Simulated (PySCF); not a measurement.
Finite-field polarisability of Po (polonium, neutral)

[Xe] 4f14 5d10 6s2 6p4, high-spin 3P determinant. Calculation: PySCF 2.14, in def2-TZVPPD with the def2 core potential (60 electrons); scalar relativity through the core potential. Frozen: 5s2 5p6 5d10. Energy changes in a uniform field (μhartree):

| axis | F (au) | HF | MP2 | CCSD | CCSD(T) |
| --- | --- | --- | --- | --- | --- |
| x | 0.0022 | -99.271 | -100.040 | -99.843 | -100.042 |
| x | 0.0044 | -397.241 | -400.327 | -399.543 | -400.344 |
| y | 0.002 | -103.623 | -104.637 | -104.071 | -104.589 |
| y | 0.004 | -414.798 | -418.877 | -416.620 | -418.702 |

By symmetry the remaining axis equals x.

Problem. Derive α along x at CCSD(T) from the two fields.

Solution. With ΔE = −αF²/2 − γF⁴/24, α = −(16 ΔE(F) − ΔE(2F))/(6F²) = 41.33 bohr³.

Problem. And the mean polarisability at each level?

Solution. The components xx, yy, zz at CCSD(T) are 41.33, 52.28, 41.33, the third axis being equal by symmetry to one of the two computed. Means: HF 44.61, MP2 44.99, CCSD 44.84, CCSD(T) 44.98 bohr³. Reference: 44 ± 4 bohr³ (recommended; Schwerdtfeger and Nagle, table of static dipole polarizabilities (2023 update)).

Spin-orbit coupling is strong in this species (close to jj coupling), so the high-spin LS determinant is a model state, not a physical level.
